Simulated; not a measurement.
`[SiH3][S][GeH3]` + `N=CCCl` → `N=C([SiH3])CCl` + `[SH][GeH3]`  (formal exchange of groups at the Si–S bond)

Isolated molecules relaxed with PBE0-D4/def2-TZVP; ΔE leaves out vibrations. CBS: MP2 limit from def2 TZ/QZ plus the TZ coupled-cluster correction, frozen cores. DFT in def2-TZVPP. B3LYP here is the variant with VWN-RPA as its local correlation; programs differ in this. For Ge outer-core shells are correlated without core-valence functions, which leaves a few kJ/mol of doubt a bond. Scalar relativity is left out up to krypton. Each species was taken in one conformer, which may not be the lowest.

```csv
level,ΔE (eV)
r2SCAN-D4,0.79
B3LYP-D4,0.75
```

(1) What does CCSD(T)/CBS give? (Best estimate.)

Largest T1 diagnostic among the species: 0.012.

Results:

(1) The calculation gave: +0.79 eV. The listed levels differ from it by 0.00, -0.04 eV.

From PBE to PBE0 (25 % exact exchange), in def2-TZVPP and without D4, ΔE moves by +0.04 eV.

CCSD(T)/CBS has its own doubt, a few kJ/mol and more with outer-core shells, so smaller differences from it don't rank the levels.

Wall-clock times of runs on species here (6 to 11 atoms): PBE0-D4/def2-TZVPP single point (4 runs), 1.6 to 4 s each on 2 to 4 threads; PBE0-D4/def2-TZVP vibrational analysis (3 runs), 33 s to 2.2 min each on 2 threads. They ran on Arm Neoverse V1 or Arm Neoverse V2 (where recorded). Some hosts were shared, so the times are rough. The program was a development build.
